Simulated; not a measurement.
Consider the formal exchange of groups at the Se–C bond: `[SeH]C1OCS1` + `[OH][AlH][OH]` → `[OH][Al]([OH])[SeH]` + `C1OCS1`.

Isolated molecules relaxed with PBE0-D4/def2-TZVP; ΔE leaves out vibrations. CCSD(T)/CBS is the MP2 limit (def2-TZVPP, def2-QZVPP) plus CCSD(T) − MP2 in def2-TZVPP, frozen cores. This one scheme is used for every species. DFT in def2-TZVPP. B3LYP here is the variant with VWN-RPA as its local correlation; programs differ in this. For Se outer-core shells are correlated without core-valence functions, which leaves a few kJ/mol of doubt a bond. Scalar relativity is left out up to krypton. Each species was taken in one conformer, which may not be the lowest.

`[SeH]C1OCS1`:

Cartesian coordinates in Å:
```
Se -1.419 1.698 0.355
C -0.212 0.440 -0.543
O -0.286 -0.896 -0.109
C 0.959 -0.977 0.565
S 1.503 0.677 0.012
H -2.579 1.383 -0.495
H -0.375 0.524 -1.617
H 0.840 -1.051 1.649
H 1.569 -1.797 0.183
```

`[OH][AlH][OH]`:

Z-matrix (Å, degrees):
```
Al
O 1 1.692
O 1 1.692 2 124.1
H 1 1.565 2 117.9 3 -180.0
H 2 0.954 1 126.5 3 0.0
H 3 0.954 1 126.6 2 0.0
```

`[OH][Al]([OH])[SeH]`:

```xyz
7

O    -1.339   -0.658    0.829
Al    0.147   -0.276    0.133
O     1.421   -1.339    0.425
Se    0.497    1.604   -1.178
H    -2.130   -0.133    0.733
H     2.305   -1.226    0.085
H    -0.900    2.028   -1.025
```

`C1OCS1`:

Cartesian coordinates in Å:
```
C 0.061 -0.893 -0.599
O -0.733 -0.382 0.457
C -0.100 0.874 0.622
S 1.118 0.594 -0.713
H -0.527 -1.083 -1.501
H 0.606 -1.795 -0.305
H -0.780 1.707 0.427
H 0.355 0.979 1.612
```

CCSD(T)/CBS gives -34.9 kcal/mol.

**Question.** Another level gave -34.5 kcal/mol. Which?
A. PBE-D4/def2-TZVPP
B. B3LYP/def2-TZVPP
C. PBE0/def2-TZVPP
D. B3LYP-D4/def2-TZVPP

**Answer.** B. B3LYP -34.5, PBE-D4 -32.1, PBE0 -35.6, B3LYP-D4 -33.2 kcal/mol.

Largest T1 diagnostic among the species: 0.012.

From PBE to PBE0 (25 % exact exchange), in def2-TZVPP and without D4, ΔE moves by −2.8 kcal/mol. In def2-TZVPP, CCSD(T) changes the Hartree–Fock value by +5.4 kcal/mol (the triples alone add +1.2 kcal/mol) and MP2 changes it by +5.9 kcal/mol.

CCSD(T)/CBS has its own doubt, a few kJ/mol and more with outer-core shells, so smaller differences from it don't rank the levels.

Wall-clock times of runs on species here (6 to 9 atoms): PBE-D4/def2-TZVPP single point (4 runs), 0.45 to 2.9 s each; PBE0-D4/def2-TZVPP single point (4 runs), 0.45 to 3.8 s each; MP2/def2-QZVPP single point (3 runs), 7 to 27 s each; PBE0-D4/def2-TZVP relaxation (4 runs), 2.6 to 40 s each; CCSD(T)/def2-TZVPP single point (4 runs), 2.7 s to 3.8 min each; PBE0-D4/def2-TZVP vibrational analysis (3 runs), 11 to 45 s each. They ran on 2 to 4 threads of various AMD EPYC, Arm Neoverse and Intel Xeon processors. The hosts were shared with other jobs. The program was a development build.
